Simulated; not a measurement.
Start from `[CH3][Al]([OH])[Se][GaH2]` and change one atom or group to get `[CH3][Al]([OH])[AlH2]`.

PBE0-D4/def2-TZVP geometries, multiplicity 1. Each molecule was computed in one conformer, which needn't be the lowest.

Scalar relativity is left out up to krypton.

```json
{"property": "HOMO–LUMO gap (PBE/def2-TZVPP) / eV", "`[CH3][Al]([OH])[Se][GaH2]`": "4.18"}
{"property": "size of the dipole moment (PBE/def2-TZVPP) / D", "`[CH3][Al]([OH])[Se][GaH2]`": "4.38"}
{"property": "ideal-gas entropy at 298 K and 1 bar (rigid rotor, harmonic PBE0-D4/def2-TZVP) / J/(mol·K)", "`[CH3][Al]([OH])[Se][GaH2]`": "411"}
{"property": "LUMO energy (PBE0/def2-TZVPP) / eV", "`[CH3][Al]([OH])[Se][GaH2]`": "-0.59"}
{"property": "HOMO–LUMO gap (B3LYP/def2-TZVPP) / eV", "`[CH3][Al]([OH])[Se][GaH2]`": "5.51"}
{"property": "size of the dipole moment (ωB97M-V/def2-TZVPP) / D", "`[CH3][Al]([OH])[Se][GaH2]`": "4.63"}
```

(1) What does the change do to each property? (Estimate.)

## Answers

(1) The program gave:
```csv
property,`[CH3][Al]([OH])[AlH2]`,shift
HOMO–LUMO gap (PBE/def2-TZVPP) / eV,2.76,-1.42
size of the dipole moment (PBE/def2-TZVPP) / D,0.24,-4.14
"ideal-gas entropy at 298 K and 1 bar (rigid rotor, harmonic PBE0-D4/def2-TZVP) / J/(mol·K)",380,-31
LUMO energy (PBE0/def2-TZVPP) / eV,-2.12,-1.53
HOMO–LUMO gap (B3LYP/def2-TZVPP) / eV,4.20,-1.31
size of the dipole moment (ωB97M-V/def2-TZVPP) / D,0.31,-4.32
```

The zero-point energy changes by -9.1 kJ/mol with -3 modes. Dipoles are sizes alone; their direction can turn. Modes under 60 cm⁻¹, often nearly free rotors, make the harmonic entropy too high.

B3LYP here is the variant with VWN-RPA as its local correlation; programs differ in this.

Spin–orbit coupling is left out; it splits and shifts lone-pair levels of the heavy atoms by tenths of an eV.

Positive LUMOs are unbound, so they and the gaps depend on the basis.

Wall-clock times of runs on species here (10 to 11 atoms): PBE0-D4/def2-TZVPP single point (2 runs), 3.9 to 7 s each on 2 threads, plus one NVIDIA H100 GPU for one of the runs; PBE0-D4/def2-TZVP vibrational analysis (2 runs), 2.6 to 3.2 min each on 2 threads, plus one NVIDIA H100 GPU for one of the runs. They ran on AMD EPYC 7R13 or Arm Neoverse V1. The hosts and some GPUs were shared, and the program was a development build.
